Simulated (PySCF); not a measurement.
Isomers of C7H9PS, from PySCF, PBE0-D3(BJ)/def2-SVP geometry optimisation, gas phase. One conformer each, no zero-point energy, no frequencies.

Question: Which isomer lies lower at this level?
A. `[CH:1]#[C:2][CH2:3][P:4]1(=[S:5])[CH2:6][CH:7]=[CH:8][CH2:9]1` with C2–C3–P4–S5 180°: A = 1612, B = 1064, C = 795.5 MHz, dipole 4.17 D
B. `[CH3:1][CH2:2]/[CH:3]=[P:4]/[c:5]1[cH:6][cH:7][s:8][cH:9]1` with C1–C2–C3–P4 -1°, C3–P4–C5–C6 -146°: A = 3969, B = 516.6, C = 468.3 MHz, dipole 1.07 D

Answer: B. That is `CC/C=P/c1ccsc1`, 12.8 kcal/mol below the other.

```
          SMILES                                                  mapped SMILES       E (Eh)  relative (kcal/mol)  relative (kJ/mol)  dipole (D)
  CC/C=P/c1ccsc1     [CH3:1][CH2:2]/[CH:3]=[P:4]/[c:5]1[cH:6][cH:7][s:8][cH:9]1  -1010.66693                  0.0                0.0        1.07
C#CCP1(=S)CC=CC1  [CH:1]#[C:2][CH2:3][P:4]1(=[S:5])[CH2:6][CH:7]=[CH:8][CH2:9]1  -1010.64659                 12.8               53.4        4.17
```

As drawn, the lower has an aromatic ring, which the higher lacks; the higher has a C≡C bond and a C=C bond outside aromatic rings, which the lower lacks.

Run times: of two timed runs behind this (PBE0-D3(BJ)/def2-SVP geometry optimisation; inputs of 18 atoms), the shorter took 64 s of wall time and the longer 1.7 min, on one thread of Arm Neoverse V1 or Intel Xeon 6975P-C. The hosts were shared, so the times are rough.
